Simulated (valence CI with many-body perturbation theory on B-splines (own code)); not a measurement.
# Level structure of Md XIX

Level of theory: configuration interaction combined with many-body perturbation theory (CI+MBPT): five valence electrons over a frozen Dirac-Fock core [Xe] 4f14 5d10, a basis of 7 s, 7 p, 7 d, 7 f, 4 g, 2 h functions for each j, with the one-electron correlation potential Σ1 (screened to all orders), the two-electron term Σ2, the three-electron term Σ3, Breit, model QED; selected single and double excitations, second order for the rest, scaled by the run's own slope (own B-spline code, finite nucleus).

No measured spectrum was set against this ion. As an estimate, terms of the open shell hold to a few per cent of their energy, and close levels can change places; configurations with another count of f electrons can be misplaced by thousands of cm⁻¹. Among the levels kept, up to 1400 cm⁻¹ of a level comes from second order outside the variational space, and about a tenth of that is noise between levels of different J, which matters for small intervals.

Levels 1 to 45 of 227, with energies above the lowest level, (5f5/2^3 6s^2) J=9/2. "Leading %" is the weight of the configuration and term that name the level; weights of strongly mixed levels are sums over their largest components and can fall short. In the jj column 3d3/2^4 stands for four electrons in 3d with j = 3/2. Lifetimes count E1, E2, E3, M1 and M2 decay at the calculated energies, and are blank where another channel may lead or the interval is too uncertain; long ones can be off by a factor of two.

```csv
No.,Configuration,Term,J,E (cm⁻¹),Leading %,Lifetime,g,Second component,Leading jj
1,5f³6s²,⁴I°,9/2,0.0,70,,0.787,24 % 5f³6s² ²H°,5f5/2^3 6s^2 (91 %)
2,5f³6s²,⁴F°,3/2,16593,38,,0.782,36 % 5f³6s² ²D°,5f5/2^3 6s^2 (88 %)
3,5f³6s²,⁴I°,11/2,22109,90,2.74 ms,0.975,8 % 5f³6s² ²H°,5f5/2^2 5f7/2 6s^2 (96 %)
4,5f³6s²,⁴G°,5/2,28835,49,200 ms,0.775,23 % 5f³6s² ²F°,5f5/2^3 6s^2 (82 %)
5,5f³6s²,²G°,9/2,33527,34,3.49 ms,1.010,23 % 5f³6s² ²H°,5f5/2^2 5f7/2 6s^2 (89 %)
6,5f³6s²,⁴I°,13/2,36342,67,11.4 ms,1.056,27 % 5f³6s² ²K°,5f5/2^2 5f7/2 6s^2 (68 %)
7,5f³6s²,⁴S°,3/2,37657,43,6.22 ms,1.371,27 % 5f³6s² ⁴F°,5f5/2^2 5f7/2 6s^2 (92 %)
8,5f³6s²,⁴F°,5/2,38621,63,5.22 ms,0.965,18 % 5f³6s² ⁴G°,5f5/2^2 5f7/2 6s^2 (92 %)
9,5f³6s²,²G°,7/2,40586,48,16.7 ms,1.017,31 % 5f³6s² ⁴F°,5f5/2^2 5f7/2 6s^2 (94 %)
10,5f³6s²,⁴I°,15/2,46811,41,49.4 ms,1.098,40 % 5f³6s² ²K°,5f5/2^2 5f7/2 6s^2 (68 %)
11,5f³6s²,⁴G°,7/2,47423,62,4.73 ms,1.065,26 % 5f³6s² ⁴F°,5f5/2^2 5f7/2 6s^2 (88 %)
12,5f²6s²6p,⁴I°,9/2,51351,50,50.8 ms,0.852,28 % 5f²6s²6p ²H°,5f5/2^2 6s^2 6p1/2 (86 %)
13,5f³6s²,²H°,11/2,52838,41,13.8 ms,1.071,29 % 5f³6s² ²I°,5f5/2^2 5f7/2 6s^2 (74 %)
14,5f³6s²,⁴D°,3/2,53788,36,6.45 ms,1.009,30 % 5f³6s² ²D°,5f5/2^2 5f7/2 6s^2 (78 %)
15,5f³6s²,⁴D°,5/2,54599,37,4.03 ms,1.140,35 % 5f³6s² ²D°,5f5/2^2 5f7/2 6s^2 (87 %)
16,5f³6s²,⁴D°,1/2,54975,51,3.52 ms,0.326,47 % 5f³6s² ²P°,5f5/2^2 5f7/2 6s^2 (94 %)
17,5f³6s²,²K°,13/2,55935,59,1.65 ms,0.998,32 % 5f³6s² ⁴I°,5f5/2 5f7/2^2 6s^2 (70 %)
18,5f³6s²,⁴F°,9/2,57092,37,8.14 ms,1.126,19 % 5f³6s² ²H°,5f5/2 5f7/2^2 6s^2 (46 %)
19,5f³6s²,²G°,7/2,64046,28,3.66 ms,0.968,24 % 5f³6s² ⁴F°,5f5/2 5f7/2^2 6s^2 (57 %)
20,5f³6s²,⁴G°,9/2,64183,48,1.84 ms,1.074,34 % 5f³6s² ²H°,5f5/2 5f7/2^2 6s^2 (81 %)
21,5f²6s²6p,⁴G°,5/2,66079,49,26.5 ms,0.746,33 % 5f²6s²6p ²F°,5f5/2^2 6s^2 6p1/2 (87 %)
22,5f³6s²,²L°,15/2,66081,53,3.14 ms,1.055,43 % 5f³6s² ⁴I°,5f5/2 5f7/2^2 6s^2 (47 %)
23,5f³6s²,²D°,3/2,67529,31,2.00 ms,1.227,28 % 5f³6s² ⁴S°,5f5/2 5f7/2^2 6s^2 (81 %)
24,5f³6s²,²H°,11/2,68266,68,2.98 ms,1.058,20 % 5f³6s² ²I°,5f5/2 5f7/2^2 6s^2 (73 %)
25,5f²6s²6p,⁴H°,7/2,68269,22,3.62 ms,0.923,20 % 5f²6s²6p ²G°,5f5/2^2 6s^2 6p1/2 (55 %)
26,5f³6s²,²D°,5/2,73914,68,2.50 ms,1.176,15 % 5f³6s² ⁴F°,5f5/2 5f7/2^2 6s^2 (88 %)
27,5f²6s²6p,⁴F°,3/2,75287,26,6.97 ms,0.898,26 % 5f²6s²6p ²D°,5f5/2^2 6s^2 6p1/2 (59 %)
28,5f³6s²,²P°,1/2,76781,45,3.59 ms,0.336,44 % 5f³6s² ⁴D°,5f5/2 5f7/2^2 6s^2 (85 %)
29,5f³6s²,⁴G°,11/2,77308,45,3.40 ms,1.126,19 % 5f³6s² ²H°,5f5/2 5f7/2^2 6s^2 (73 %)
30,5f³6s²,²H°,9/2,77947,55,2.45 ms,1.041,17 % 5f³6s² ⁴F°,5f5/2 5f7/2^2 6s^2 (69 %)
31,5f³6s²,⁴D°,7/2,79208,79,4.61 ms,1.359,9 % 5f³6s² ²F°,5f5/2 5f7/2^2 6s^2 (55 %)
32,5f³6s²,²I°,13/2,81413,83,4.51 ms,1.063,10 % 5f³6s² ²K°,5f5/2 5f7/2^2 6s^2 (91 %)
33,5f²6s²6p,⁴H°,9/2,85316,27,4.38 ms,1.042,19 % 5f²6s²6p ⁴G°,5f5/2 5f7/2 6s^2 6p1/2 (95 %)
34,5f³6s²,²L°,17/2,86049,99,5.16 ms,1.057,,5f5/2 5f7/2^2 6s^2 (99 %)
35,5f²6s²6p,⁴I°,11/2,86737,42,1.22 ms,1.014,14 % 5f²6s²6p ⁴H°,5f5/2 5f7/2 6s^2 6p1/2 (82 %)
36,5f³6s²,²D°,3/2,87216,46,1.53 ms,0.925,20 % 5f³6s² ⁴D°,5f5/2 5f7/2^2 6s^2 (67 %)
37,5f³6s²,²F°,5/2,88017,42,1.11 ms,0.972,22 % 5f³6s² ⁴D°,5f5/2 5f7/2^2 6s^2 (73 %)
38,5f²6s²6p,⁴G°,7/2,88261,33,5.84 ms,1.037,16 % 5f²6s²6p ⁴F°,5f5/2 5f7/2 6s^2 6p1/2 (94 %)
39,5f³6s²,²K°,15/2,91592,56,1.35 ms,1.050,28 % 5f³6s² ²L°,5f7/2^3 6s^2 (73 %)
40,5f³6s²,²G°,9/2,91810,54,1.69 ms,1.122,16 % 5f³6s² ⁴F°,5f7/2^3 6s^2 (66 %)
41,5f²6s²6p,⁴F°,5/2,92250,28,3.64 ms,1.152,20 % 5f²6s²6p ⁴D°,5f5/2 5f7/2 6s^2 6p1/2 (76 %)
42,5f³6s²,²F°,7/2,96584,17,2.39 ms,1.070,16 % 5f²6s²6p ⁴G°,5f5/2 5f7/2 6s^2 6p1/2 (63 %)
43,5f²6s²6p,²H°,9/2,97072,16,2.12 ms,1.043,11 % 5f²6s²6p ²G°,5f5/2 5f7/2 6s^2 6p1/2 (83 %)
44,5f²6s²6p,⁴D°,1/2,101720,37,11.9 ms,0.782,31 % 5f²6s²6p ²P°,5f5/2^2 6s^2 6p1/2 (84 %)
45,5f³6s²,²H°,11/2,102570,33,1.58 ms,1.109,20 % 5f³6s² ²I°,5f7/2^3 6s^2 (59 %)
```

Where two levels of one J and parity lie close, their mixing, g and order are uncertain.

The ionisation energy to 5f²6s² ³H4 of the next ion comes out as 369.8 eV (NIST: 386 ± 20 eV (theoretical)). All 227 levels together are meant to be complete up to 301640 cm⁻¹.

Run time: the run behind this took 27 min (wall time) on one thread of Intel Xeon at 2.3 GHz. The host was shared, so the time is rough.
